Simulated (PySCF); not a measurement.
**[Er(ox)]+ at several levels of theory**

Computed with PySCF 2.14.0 (density fitting, no spin-orbit coupling) at the geometry relaxed with PBE0:

```xyz
7
[Er(ox)]+ (singlet in the valence; each metal's 4f electrons, 11 of them, lie in its core potential, out of spins and levels)
Er    0.0000    0.0000   -0.7106
O     1.2474    0.0000    0.8139
O    -1.2474    0.0000    0.8139
C     0.7850    0.0000    2.1102
C    -0.7850    0.0000    2.1102
O     1.4531    0.0000    3.0773
O    -1.4531    0.0000    3.0773
```

| level | basis | state | HOMO (eV) | gap (eV) | charge on Er1 (e) | population of f-type functions on Er1 (polarisation alone where 4f lies in the core) | dipole about the centre of mass (D) | largest force component (eV/Å) |
| --- | --- | --- | --- | --- | --- | --- | --- | --- |
| PBE0 | Er lcecp-1-SVP with ECP57, O def2-SVP, C def2-SVP | singlet | -12.19 | 3.94 | 1.51 | 0.06 | 10.99 | 0.00 |
| r2SCAN | the same | singlet | -11.01 | 2.61 | 1.49 | 0.06 | 10.70 | 0.47 |
| PBE0 | Er lcecp-1-TZVP with ECP57, O def2-TZVP, C def2-TZVP | singlet | -12.16 | 3.94 | 1.72 | 0.06 | 11.36 | 0.44 |

In the lcecp rows the 4f levels are missing from HOMO and gap, and the state counts the valence alone.

Charges are Mulliken's, which hang on the basis. The relaxation used the grid (50, 194), these runs (75, 302) or, all-electron (x2c bases, spin-free X2C Hamiltonian), (99, 590).

Problem. What does BP86 with Er lcecp-1-SVP with ECP57, O def2-SVP, C def2-SVP give here?

Solution. state singlet, HOMO (eV) -10.88, gap (eV) 2.10, charge on Er1 (e) 1.36, population of f-type functions on Er1 (polarisation alone where 4f lies in the core) 0.06, dipole about the centre of mass (D) 9.80, largest force component (eV/Å) 1.25. Time: 8 s on 2 threads of Arm Neoverse V1, with other jobs on the host, from an already converged density.

In the first row's basis the gap widens with exact exchange: 2.1 to 2.6 eV for BP86, r2SCAN (none); 3.9 eV for PBE0 (a fixed share).

An lcecp potential fixes the number of 4f electrons, so in runs with it no electron can move into or out of that shell.
